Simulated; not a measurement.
Caution: the test for a lower spin-unrestricted solution did not finish.  The multiplicity was assumed; other spin states weren't computed. def2 core potentials replace the inner electrons of Mo.

B3LYP has the VWN-RPA correlation part, as in Gaussian. 

## C12H36MoZn12 (charge 0, multiplicity 1)

Computed with B3LYP-D3(BJ)/def2-SVP // PBE-D3(BJ)/def2-SVP.

The HOMO comes out as -6.55 eV and the dipole moment is 0.00 D. The LUMO comes out as -2.75 eV and the HOMO–LUMO gap comes out as 3.80 eV. The total energy is -595862.66 eV.

Bonded distances (Å): Mo1–Zn2 2.633, Mo1–Zn7 2.633, Mo1–Zn12 2.633, Mo1–Zn17 2.633, Mo1–Zn22 2.633, Mo1–Zn27 2.632, Mo1–Zn32 2.633, Mo1–Zn37 2.633, Mo1–Zn42 2.633, Mo1–Zn47 2.632, Mo1–Zn52 2.632, Mo1–Zn57 2.633, Zn2–C3 1.959, Zn2–Zn12 2.769, Zn2–Zn22 2.767, Zn2–Zn32 2.762, Zn2–Zn42 2.771, Zn2–Zn47 2.770, C3–H4 1.110, C3–H5 1.110, C3–H6 1.110, Zn7–C8 1.959, Zn7–Zn17 2.770, Zn7–Zn22 2.762, Zn7–Zn32 2.769, Zn7–Zn52 2.768, Zn7–Zn57 2.771, C8–H9 1.110, C8–H10 1.110, C8–H11 1.110, Zn12–C13 1.959, Zn12–Zn27 2.768, Zn12–Zn37 2.774, Zn12–Zn42 2.763, Zn12–Zn47 2.765, C13–H14 1.110, C13–H15 1.110, C13–H16 1.110, Zn17–C18 1.959, Zn17–Zn27 2.773, Zn17–Zn37 2.767, Zn17–Zn52 2.767, Zn17–Zn57 2.763, C18–H19 1.110, C18–H20 1.110, C18–H21 1.110, Zn22–C23 1.959, Zn22–Zn32 2.773, Zn22–Zn42 2.771, Zn22–Zn52 2.768, C23–H24 1.110, C23–H25 1.110, C23–H26 1.110, Zn27–C28 1.960, Zn27–Zn37 2.765, Zn27–Zn42 2.766, Zn27–Zn52 2.768, C28–H29 1.110, C28–H30 1.110, C28–H31 1.110, Zn32–C33 1.959, Zn32–Zn47 2.767, Zn32–Zn57 2.769, C33–H34 1.110, C33–H35 1.110, C33–H36 1.110, Zn37–C38 1.960, Zn37–Zn47 2.768, Zn37–Zn57 2.768, C38–H39 1.110, C38–H40 1.110, C38–H41 1.110, Zn42–C43 1.959, Zn42–Zn52 2.771, C43–H44 1.110, C43–H45 1.110, C43–H46 1.110, Zn47–C48 1.960, Zn47–Zn57 2.771, C48–H49 1.110, C48–H50 1.110, C48–H51 1.110, Zn52–C53 1.959, C53–H54 1.110, C53–H55 1.110, C53–H56 1.110, Zn57–C58 1.959, C58–H59 1.110, C58–H60 1.110, C58–H61 1.110. Angles (°): Zn2–Mo1–Zn7 116.3, Zn2–Mo1–Zn12 63.4, Zn2–Mo1–Zn17 179.8, Zn2–Mo1–Zn22 63.4, Zn2–Mo1–Zn27 116.6, Zn2–Mo1–Zn32 63.3, Zn2–Mo1–Zn37 116.7, Zn2–Mo1–Zn42 63.5, Zn2–Mo1–Zn47 63.5, Zn2–Mo1–Zn52 116.6, Zn2–Mo1–Zn57 116.6, Zn7–Mo1–Zn12 179.8, Zn7–Mo1–Zn17 63.5, Zn7–Mo1–Zn22 63.3, Zn7–Mo1–Zn27 116.7, Zn7–Mo1–Zn32 63.5, Zn7–Mo1–Zn37 116.7, Zn7–Mo1–Zn42 116.6, Zn7–Mo1–Zn47 116.7, Zn7–Mo1–Zn52 63.4, Zn7–Mo1–Zn57 63.5, Zn12–Mo1–Zn17 116.7, Zn12–Mo1–Zn22 116.5, Zn12–Mo1–Zn27 63.4, Zn12–Mo1–Zn32 116.4, Zn12–Mo1–Zn37 63.6, Zn12–Mo1–Zn42 63.3, Zn12–Mo1–Zn47 63.4, Zn12–Mo1–Zn52 116.6, Zn12–Mo1–Zn57 116.6, Zn17–Mo1–Zn22 116.5, Zn17–Mo1–Zn27 63.6, Zn17–Mo1–Zn32 116.5, Zn17–Mo1–Zn37 63.4, Zn17–Mo1–Zn42 116.6, Zn17–Mo1–Zn47 116.5, Zn17–Mo1–Zn52 63.4, Zn17–Mo1–Zn57 63.3, Zn22–Mo1–Zn27 116.6, Zn22–Mo1–Zn32 63.6, Zn22–Mo1–Zn37 179.9, Zn22–Mo1–Zn42 63.5, Zn22–Mo1–Zn47 116.7, Zn22–Mo1–Zn52 63.4, Zn22–Mo1–Zn57 116.6, Zn27–Mo1–Zn32 179.8, Zn27–Mo1–Zn37 63.4, Zn27–Mo1–Zn42 63.4, Zn27–Mo1–Zn47 116.4, Zn27–Mo1–Zn52 63.5, Zn27–Mo1–Zn57 116.5, Zn32–Mo1–Zn37 116.5, Zn32–Mo1–Zn42 116.6, Zn32–Mo1–Zn47 63.4, Zn32–Mo1–Zn52 116.7, Zn32–Mo1–Zn57 63.5, Zn37–Mo1–Zn42 116.5, Zn37–Mo1–Zn47 63.4, Zn37–Mo1–Zn52 116.4, Zn37–Mo1–Zn57 63.4, Zn42–Mo1–Zn47 116.5, Zn42–Mo1–Zn52 63.5, Zn42–Mo1–Zn57 179.9, Zn47–Mo1–Zn52 179.9, Zn47–Mo1–Zn57 63.5, Zn52–Mo1–Zn57 116.5, Mo1–Zn2–C3 179.6, Mo1–Zn2–Zn12 58.3, Mo1–Zn2–Zn22 58.3, Mo1–Zn2–Zn32 58.4, Mo1–Zn2–Zn42 58.3, Mo1–Zn2–Zn47 58.3, C3–Zn2–Zn12 122.0, C3–Zn2–Zn22 121.4, C3–Zn2–Zn32 121.5, C3–Zn2–Zn42 121.6, C3–Zn2–Zn47 122.0, Zn12–Zn2–Zn22 107.9, Zn12–Zn2–Zn32 108.0, Zn12–Zn2–Zn42 59.8, Zn12–Zn2–Zn47 59.9, Zn22–Zn2–Zn32 60.2, Zn22–Zn2–Zn42 60.1, Zn22–Zn2–Zn47 108.1, Zn32–Zn2–Zn42 108.2, Zn32–Zn2–Zn47 60.0, Zn42–Zn2–Zn47 107.8, Zn2–C3–H4 111.0, Zn2–C3–H5 111.1, Zn2–C3–H6 111.1, H4–C3–H5 107.9, H4–C3–H6 107.8, H5–C3–H6 107.8, Mo1–Zn7–C8 179.6, Mo1–Zn7–Zn17 58.3, Mo1–Zn7–Zn22 58.4, Mo1–Zn7–Zn32 58.3, Mo1–Zn7–Zn52 58.3, Mo1–Zn7–Zn57 58.3, C8–Zn7–Zn17 121.7, C8–Zn7–Zn22 121.5, C8–Zn7–Zn32 122.0, C8–Zn7–Zn52 121.3, C8–Zn7–Zn57 122.1, Zn17–Zn7–Zn22 108.1, Zn17–Zn7–Zn32 107.9, Zn17–Zn7–Zn52 60.0, Zn17–Zn7–Zn57 59.8, Zn22–Zn7–Zn32 60.2, Zn22–Zn7–Zn52 60.1, Zn22–Zn7–Zn57 108.1, Zn32–Zn7–Zn52 108.1, Zn32–Zn7–Zn57 60.0, Zn52–Zn7–Zn57 107.9, Zn7–C8–H9 110.9, Zn7–C8–H10 111.1, Zn7–C8–H11 111.1, H9–C8–H10 107.9, H9–C8–H11 107.8, H10–C8–H11 107.8, Mo1–Zn12–Zn2 58.3, Mo1–Zn12–C13 179.5, Mo1–Zn12–Zn27 58.3, Mo1–Zn12–Zn37 58.2, Mo1–Zn12–Zn42 58.4, Mo1–Zn12–Zn47 58.3, Zn2–Zn12–C13 121.2, Zn2–Zn12–Zn27 108.0, Zn2–Zn12–Zn37 108.0, Zn2–Zn12–Zn42 60.1, Zn2–Zn12–Zn47 60.1, C13–Zn12–Zn27 122.0, C13–Zn12–Zn37 122.2, C13–Zn12–Zn42 121.4, C13–Zn12–Zn47 121.7, Zn27–Zn12–Zn37 59.9, Zn27–Zn12–Zn42 60.0, Zn27–Zn12–Zn47 107.9, Zn37–Zn12–Zn42 107.9, Zn37–Zn12–Zn47 60.0, Zn42–Zn12–Zn47 108.2, Zn12–C13–H14 111.1, Zn12–C13–H15 111.1, Zn12–C13–H16 111.0, H14–C13–H15 107.8, H14–C13–H16 107.8, H15–C13–H16 107.8, Mo1–Zn17–Zn7 58.3, Mo1–Zn17–C18 179.6, Mo1–Zn17–Zn27 58.2, Mo1–Zn17–Zn37 58.3, Mo1–Zn17–Zn52 58.3, Mo1–Zn17–Zn57 58.4, Zn7–Zn17–C18 121.5, Zn7–Zn17–Zn27 107.9, Zn7–Zn17–Zn37 108.1, Zn7–Zn17–Zn52 60.0, Zn7–Zn17–Zn57 60.1, C18–Zn17–Zn27 122.2, C18–Zn17–Zn37 121.7, C18–Zn17–Zn52 121.9, C18–Zn17–Zn57 121.3, Zn27–Zn17–Zn37 59.9, Zn27–Zn17–Zn52 60.0, Zn27–Zn17–Zn57 108.0, Zn37–Zn17–Zn52 107.9, Zn37–Zn17–Zn57 60.1, Zn52–Zn17–Zn57 108.1, Zn17–C18–H19 111.1, Zn17–C18–H20 111.0, Zn17–C18–H21 111.1, H19–C18–H20 107.8, H19–C18–H21 107.8, H20–C18–H21 107.8, Mo1–Zn22–Zn2 58.3, Mo1–Zn22–Zn7 58.4, Mo1–Zn22–C23 179.3, Mo1–Zn22–Zn32 58.2, Mo1–Zn22–Zn42 58.3, Mo1–Zn22–Zn52 58.3, Zn2–Zn22–Zn7 108.0, Zn2–Zn22–C23 121.9, Zn2–Zn22–Zn32 59.8, Zn2–Zn22–Zn42 60.0, Zn2–Zn22–Zn52 108.1, Zn7–Zn22–C23 121.1, Zn7–Zn22–Zn32 60.0, Zn7–Zn22–Zn42 108.1, Zn7–Zn22–Zn52 60.1, C23–Zn22–Zn32 121.2, C23–Zn22–Zn42 122.5, C23–Zn22–Zn52 122.0, Zn32–Zn22–Zn42 107.9, Zn32–Zn22–Zn52 108.0, Zn42–Zn22–Zn52 60.0, Zn22–C23–H24 110.9, Zn22–C23–H25 111.0, Zn22–C23–H26 111.3, H24–C23–H25 107.8, H24–C23–H26 107.8, H25–C23–H26 107.9, Mo1–Zn27–Zn12 58.3, Mo1–Zn27–Zn17 58.2, Mo1–Zn27–C28 179.9, Mo1–Zn27–Zn37 58.3, Mo1–Zn27–Zn42 58.3, Mo1–Zn27–Zn52 58.3, Zn12–Zn27–Zn17 108.0, Zn12–Zn27–C28 121.6, Zn12–Zn27–Zn37 60.2, Zn12–Zn27–Zn42 59.9, Zn12–Zn27–Zn52 108.0, Zn17–Zn27–C28 121.9, Zn17–Zn27–Zn37 59.9, Zn17–Zn27–Zn42 108.0, Zn17–Zn27–Zn52 59.9, C28–Zn27–Zn37 121.7, C28–Zn27–Zn42 121.6, C28–Zn27–Zn52 121.7, Zn37–Zn27–Zn42 108.1, Zn37–Zn27–Zn52 108.0, Zn42–Zn27–Zn52 60.1, Zn27–C28–H29 111.1, Zn27–C28–H30 111.1, Zn27–C28–H31 111.0, H29–C28–H30 107.9, H29–C28–H31 107.8, H30–C28–H31 107.8, Mo1–Zn32–Zn2 58.4, Mo1–Zn32–Zn7 58.3, Mo1–Zn32–Zn22 58.2, Mo1–Zn32–C33 179.4, Mo1–Zn32–Zn47 58.3, Mo1–Zn32–Zn57 58.3, Zn2–Zn32–Zn7 107.9, Zn2–Zn32–Zn22 60.0, Zn2–Zn32–C33 121.0, Zn2–Zn32–Zn47 60.1, Zn2–Zn32–Zn57 108.1, Zn7–Zn32–Zn22 59.8, Zn7–Zn32–C33 122.2, Zn7–Zn32–Zn47 108.1, Zn7–Zn32–Zn57 60.0, Zn22–Zn32–C33 121.6, Zn22–Zn32–Zn47 108.0, Zn22–Zn32–Zn57 107.9, C33–Zn32–Zn47 121.5, C33–Zn32–Zn57 122.2, Zn47–Zn32–Zn57 60.1, Zn32–C33–H34 111.1, Zn32–C33–H35 110.9, Zn32–C33–H36 111.2, H34–C33–H35 107.8, H34–C33–H36 107.8, H35–C33–H36 107.9, Mo1–Zn37–Zn12 58.2, Mo1–Zn37–Zn17 58.3, Mo1–Zn37–Zn27 58.3, Mo1–Zn37–C38 179.8, Mo1–Zn37–Zn47 58.3, Mo1–Zn37–Zn57 58.3, Zn12–Zn37–Zn17 108.0, Zn12–Zn37–Zn27 60.0, Zn12–Zn37–C38 121.9, Zn12–Zn37–Zn47 59.9, Zn12–Zn37–Zn57 107.9, Zn17–Zn37–Zn27 60.2, Zn17–Zn37–C38 121.5, Zn17–Zn37–Zn47 108.0, Zn17–Zn37–Zn57 59.9, Zn27–Zn37–C38 121.6, Zn27–Zn37–Zn47 108.0, Zn27–Zn37–Zn57 108.1, C38–Zn37–Zn47 121.9, C38–Zn37–Zn57 121.7, Zn47–Zn37–Zn57 60.1, Zn37–C38–H39 111.0, Zn37–C38–H40 111.1, Zn37–C38–H41 111.0, H39–C38–H40 107.8, H39–C38–H41 107.8, H40–C38–H41 107.8, Mo1–Zn42–Zn2 58.2, Mo1–Zn42–Zn12 58.3, Mo1–Zn42–Zn22 58.2, Mo1–Zn42–Zn27 58.3, Mo1–Zn42–C43 179.2, Mo1–Zn42–Zn52 58.2, Zn2–Zn42–Zn12 60.0, Zn2–Zn42–Zn22 59.9, Zn2–Zn42–Zn27 108.0, Zn2–Zn42–C43 121.9, Zn2–Zn42–Zn52 107.9, Zn12–Zn42–Zn22 108.0, Zn12–Zn42–Zn27 60.1, Zn12–Zn42–C43 121.0, Zn12–Zn42–Zn52 108.1, Zn22–Zn42–Zn27 108.0, Zn22–Zn42–C43 122.5, Zn22–Zn42–Zn52 59.9, Zn27–Zn42–C43 121.1, Zn27–Zn42–Zn52 60.0, C43–Zn42–Zn52 122.1, Zn42–C43–H44 111.0, Zn42–C43–H45 111.3, Zn42–C43–H46 110.9, H44–C43–H45 107.8, H44–C43–H46 107.8, H45–C43–H46 107.9, Mo1–Zn47–Zn2 58.3, Mo1–Zn47–Zn12 58.3, Mo1–Zn47–Zn32 58.3, Mo1–Zn47–Zn37 58.3, Mo1–Zn47–C48 179.5, Mo1–Zn47–Zn57 58.3, Zn2–Zn47–Zn12 60.0, Zn2–Zn47–Zn32 59.9, Zn2–Zn47–Zn37 108.1, Zn2–Zn47–C48 122.2, Zn2–Zn47–Zn57 107.9, Zn12–Zn47–Zn32 108.0, Zn12–Zn47–Zn37 60.2, Zn12–Zn47–C48 121.7, Zn12–Zn47–Zn57 108.1, Zn32–Zn47–Zn37 108.0, Zn32–Zn47–C48 121.9, Zn32–Zn47–Zn57 60.0, Zn37–Zn47–C48 121.3, Zn37–Zn47–Zn57 60.0, C48–Zn47–Zn57 121.5, Zn47–C48–H49 111.0, Zn47–C48–H50 111.2, Zn47–C48–H51 111.1, H49–C48–H50 107.8, H49–C48–H51 107.8, H50–C48–H51 107.9, Mo1–Zn52–Zn7 58.3, Mo1–Zn52–Zn17 58.3, Mo1–Zn52–Zn22 58.3, Mo1–Zn52–Zn27 58.3, Mo1–Zn52–Zn42 58.3, Mo1–Zn52–C53 179.9, Zn7–Zn52–Zn17 60.1, Zn7–Zn52–Zn22 59.9, Zn7–Zn52–Zn27 108.1, Zn7–Zn52–Zn42 107.9, Zn7–Zn52–C53 121.8, Zn17–Zn52–Zn22 108.0, Zn17–Zn52–Zn27 60.1, Zn17–Zn52–Zn42 108.0, Zn17–Zn52–C53 121.8, Zn22–Zn52–Zn27 108.0, Zn22–Zn52–Zn42 60.0, Zn22–Zn52–C53 121.7, Zn27–Zn52–Zn42 59.9, Zn27–Zn52–C53 121.6, Zn42–Zn52–C53 121.6, Zn52–C53–H54 111.1, Zn52–C53–H55 111.0, Zn52–C53–H56 111.0, H54–C53–H55 107.8, H54–C53–H56 107.8, H55–C53–H56 107.8, Mo1–Zn57–Zn7 58.2, Mo1–Zn57–Zn17 58.3, Mo1–Zn57–Zn32 58.3, Mo1–Zn57–Zn37 58.3, Mo1–Zn57–Zn47 58.2, Mo1–Zn57–C58 179.8, Zn7–Zn57–Zn17 60.1, Zn7–Zn57–Zn32 60.0, Zn7–Zn57–Zn37 108.0, Zn7–Zn57–Zn47 107.9, Zn7–Zn57–C58 121.9, Zn17–Zn57–Zn32 108.1, Zn17–Zn57–Zn37 60.0, Zn17–Zn57–Zn47 108.0, Zn17–Zn57–C58 121.6, Zn32–Zn57–Zn37 108.0, Zn32–Zn57–Zn47 59.9, Zn32–Zn57–C58 121.9, Zn37–Zn57–Zn47 60.0, Zn37–Zn57–C58 121.5, Zn47–Zn57–C58 121.7, Zn57–C58–H59 111.0, Zn57–C58–H60 111.2, Zn57–C58–H61 111.0, H59–C58–H60 107.8, H59–C58–H61 107.8, H60–C58–H61 107.9.
Charge 0, spin multiplicity 1.
